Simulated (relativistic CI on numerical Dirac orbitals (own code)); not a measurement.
## One change at a time: Md89+

Base calculation: Dirac-Coulomb-Breit CI, KLI orbitals optimised for each configuration, model QED, unscaled Slater integrals.

Configurations in the expansion (outside the closed core [Ne]): 3s2, 3s.3p, 3p2, 3s.3d, 3d2, 3p.3d, 3p.4s, 3s.4s, 3d.4s, 3s.4p, 3s.4d, 3s.4f, 3s.5s, 3s.5p, 4s2, 3s.5d, 3s.5f, 3s.5g, 3s.6s, 3s.6p, 3s.6d. Levels of other configurations are missing.

Variants: (1) configuration mixing switched off; (2) non-relativistic limit. Shifts of the energy above 3s2 1S_0, in eV, for the lowest level and the first level of each name with at least 55 % of one term (blank where a level changes its place among those of its configuration and J or its character, or is not in the variant):

```
      Level     Base   Δ(1)      Δ(2)
   3s2 1S_0     0.00   0.00      0.00
3s.3p 3P°_0   237.89  -4.04    -75.63
3s.3p 3P°_1   263.18  -3.32   -100.93
   3p2 3P_0   561.60  -6.89   -188.98
3s.3p 3P°_2  1966.81  -4.09  -1804.56
3s.3p 1P°_1  2022.44  -1.86  -1794.00
   3p2 3P_1  2266.89  -4.04  -1894.27
 3s.3d 3D_1  2283.22  -4.72  -1833.19
3p.3d 3F°_2  2535.83  -4.66  -1911.72
 3s.3d 3D_3  2628.95  -4.60  -2178.92
 3s.3d 1D_2  2654.06  -7.24  -2157.96
   3p2 3P_2  4005.35  -4.50  -3632.72
   3p2 1S_0  4035.35  -2.04  -3605.73
3p.3d 3P°_1  4303.45  -4.92  -3649.91
```

At this charge energies of transitions that change n are usually good to better than 1 %, and those within a shell (Δn = 0) to a few per cent.

Ionisation energy from the two ground configurations alone: base 15230 eV. The NIST ASD value (theoretical) is 15200 eV.

LS names give the leading component of a level, which can be under half, so a name can repeat, a term be missing and a line seem to break the LS rules.

Cost: 3 timed runs behind this needed 0.28 to 0.84 s of wall time each, on one thread (processor not recorded).
